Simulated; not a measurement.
Valence configurations of Po II. Calculated with a radial shooting solver on a logarithmic mesh with Libxc functionals: Dirac Kohn-Sham, PBE, spin-unpolarised, spherical densities, finite nucleus; open shells fill j = l - 1/2 first; Fermi nuclear charge, rms radius 5.5628 fm. Energies are relative to [Hg] 6p3; eigenvalues in eV.

valence,E (eV),e(4f5/2),e(4f7/2),e(5d3/2),e(5d5/2),e(6p1/2)
[Hg] 6p3,0.000,-183.55,-177.58,-42.893,-39.452,-14.577
[Xe] 4f13 5d10 6s2 6p4,175.56,-204.91,-198.77,-50.122,-46.341,-16.462
[Xe] 4f14 5d10 6s1.5 6p3.5,6.292,-184.58,-178.60,-43.838,-40.384,-15.078
[Xe] 4f14 5d8 6s2 6p5,62.282,-197.06,-191.07,-52.843,-49.119,-17.975
[Xe] 4f14 5d9 6s1.5 6p4.5,36.173,-191.27,-185.29,-48.806,-45.211,-16.779
[Xe] 4f14 5d10 6s1 6p4,12.676,-185.58,-179.60,-44.760,-41.295,-15.562
[Xe] 4f13 5d10 6s1.5 6p4.5,182.45,-205.89,-199.75,-51.027,-47.234,-16.933
[Xe] 4f12.5 5d10 6s2 6p4.5,270.83,-215.81,-209.58,-53.799,-49.847,-17.390
[Xe] 4f12.5 5d9 6s2 6p5.5,308.52,-222.78,-216.55,-58.879,-54.785,-19.055
[Xe] 4f14 5d9.5 6s2 6p3.5,14.252,-186.92,-180.94,-45.417,-41.905,-15.457

NIST lists [Hg] 6p3 as the ground configuration; this level of theory agrees among the configurations tried. The energies are those of spherical spin-averaged densities, not of single terms.

Run times: 10 timed runs behind this took 0.22 s of wall time each, on one thread (processor not recorded).
